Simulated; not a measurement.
`C[SiH2][SnH2][SH]` + `N[SiH2]F` → `C[SiH2]N[SiH2]F` + `[SH][SnH3]`  (cleavage of the Si–Sn bond)

Calculated with an electronic-structure code (gas phase, PBE0-D4/def2-TZVP geometries, no zero-point term in ΔE). CBS: MP2 limit from def2 TZ/QZ plus the TZ coupled-cluster correction, frozen cores. Functionals use def2-TZVPP. def2 core potentials past Kr. For Sn outer-core shells are correlated without core-valence functions, which leaves a few kJ/mol of doubt a bond. Each species was taken in one conformer, which may not be the lowest.

```csv
species,PBE0 energy (Eh)
`C[SiH2][SnH2][SH]`,-944.65904
`N[SiH2]F`,-446.38420
`C[SiH2]N[SiH2]F`,-776.27726
`[SH][SnH3]`,-614.77255
```

(1) Work out ΔE.

Largest T1 diagnostic among the species: 0.012.

Answers

(1) ΔE = (-776.27726) + (-614.77255) − (-944.65904) − (-446.38420) = -0.00657 Eh = -17.2 kJ/mol. CCSD(T)/CBS gives -23.6 kJ/mol.

From PBE to PBE0 (25 % exact exchange), in def2-TZVPP and without D4, ΔE moves by −5.7 kJ/mol. In def2-TZVPP, CCSD(T) changes the Hartree–Fock value by +13.9 kJ/mol (the triples alone add +1.9 kJ/mol) and MP2 changes it by +15.3 kJ/mol.

Wall times of runs on species here (6 to 13 atoms): PBE0-D4/def2-TZVPP single point (4 runs), 1 to 4.6 s each; CCSD(T)/def2-TZVPP single point (4 runs), 7 s to 5.4 min each. They ran on 2 to 4 threads of Arm Neoverse V1 (where recorded). Some hosts were shared, and the program was a development build.
